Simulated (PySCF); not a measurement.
The dipole of `C=C[CH2][Ga]1[CH2]CC[CH2]1` from its density and from atomic charges.

Coordinates (PBE0-D3(BJ)/def2-SVP, Å) and charges (e) from the PBE0/pcSseg-1 density (PySCF):

```tsv
atom	x	y	z	Mulliken	IAO	Hirshfeld	ESP-fitted
C1	2.897	0.552	-1.053	-0.1758	-0.3399	-0.1158	-0.5457
C2	2.681	-0.117	0.091	-0.3016	-0.1159	-0.0406	+0.1082
C3	1.965	-1.415	0.228	-0.4428	-0.5467	-0.1868	-0.6706
Ga4	0.118	-0.684	0.252	+0.8866	+0.8027	+0.4658	+0.5965
C5	-1.226	-0.479	-1.197	-0.5836	-0.5560	-0.1973	-0.3569
C6	-2.127	0.617	-0.608	-0.2132	-0.2425	-0.0762	+0.1114
C7	-2.273	0.463	0.916	-0.2044	-0.2419	-0.0766	+0.1222
C8	-0.901	0.361	1.600	-0.5870	-0.5592	-0.1993	-0.3506
H9	2.613	0.133	-2.025	+0.1161	+0.1403	+0.0425	+0.2140
H10	3.385	1.530	-1.055	+0.1239	+0.1501	+0.0438	+0.1867
H11	2.987	0.365	1.029	+0.1204	+0.1456	+0.0469	+0.0961
H12	2.100	-2.067	-0.647	+0.1349	+0.1531	+0.0368	+0.1889
H13	2.237	-1.954	1.145	+0.1393	+0.1525	+0.0367	+0.1851
H14	-0.822	-0.222	-2.188	+0.1336	+0.1418	+0.0246	+0.0522
H15	-1.782	-1.426	-1.318	+0.1322	+0.1369	+0.0233	+0.0591
H16	-1.676	1.605	-0.816	+0.1139	+0.1212	+0.0307	-0.0070
H17	-3.124	0.633	-1.082	+0.1158	+0.1302	+0.0321	-0.0393
H18	-2.848	-0.459	1.118	+0.1086	+0.1183	+0.0293	-0.0114
H19	-2.879	1.292	1.321	+0.1159	+0.1302	+0.0321	-0.0391
H20	-0.436	1.359	1.697	+0.1356	+0.1395	+0.0240	+0.0561
H21	-0.953	-0.063	2.614	+0.1316	+0.1397	+0.0234	+0.0440
```

**Question.** Compute μ = Σ q r for each scheme (1 e·Å = 4.803 D) and compare with the dipole of the full density.

**Answer.** The full density gives (0.27, -0.52, 0.28) D, 0.65 D in size; dipole vectors point from the negative to the positive end.

| scheme | μx | μy | μz | size (D) | share of the full size (%) | angle to the full dipole (°) |
| --- | --- | --- | --- | --- | --- | --- |
| Mulliken | 0.15 | -0.91 | -0.11 | 0.93 | 144 | 37 |
| IAO | 0.35 | -0.56 | 0.39 | 0.76 | 118 | 7 |
| Hirshfeld | 0.66 | -0.68 | 0.26 | 0.98 | 152 | 19 |
| ESP-fitted | 0.26 | -0.53 | 0.25 | 0.65 | 100 | 2 |

**Question.** Which set comes closest?

**Answer.** Length of the difference vector: ESP-fitted 0.03 D, IAO 0.14 D, Hirshfeld 0.43 D, Mulliken 0.56 D. Closest: ESP-fitted. ESP charges are fitted to the potential around the molecule, whose slowest-falling term is the dipole's. The schemes that divide the density aren't constrained to reproduce the dipole.

**Question.** What is left for the Hirshfeld atoms' own dipoles?

**Answer.** The shares of the density sum to the whole, so what Σ q r misses lies in dipoles about the nuclei. The atomic dipoles sum to (0.27, -0.52, 0.28) − (0.66, -0.68, 0.26) = (-0.39, 0.16, 0.02) D, 0.43 D in size.

**Question.** With the origin at the mean of the coordinates, (-0.003, 0.001, 0.001) Å, which are the largest single terms, by size, of the Hirshfeld dipole along the direction of the full one?

**Answer.** C3 -1.84, Ga4 +1.59, C6 +0.60, C5 +0.60, H13 +0.53 D; all 21 atoms together +0.93 D. The single terms depend on the origin, their sum doesn't.

**Question.** Give the size of the full dipole in other units.

**Answer.** 0.65 D = 0.254 au = 0.135 e·Å = 2.16 × 10⁻³⁰ C·m.

Isolated species at its PBE0-D3(BJ)/def2-SVP geometry (one conformer only). The calculation is non-relativistic, for gallium too.

These values come from a run that also computed NMR shieldings. The run took 88 s wall on an Arm Neoverse N1 with one thread, on a shared host, and the process peaked at 1.1 GiB of memory.
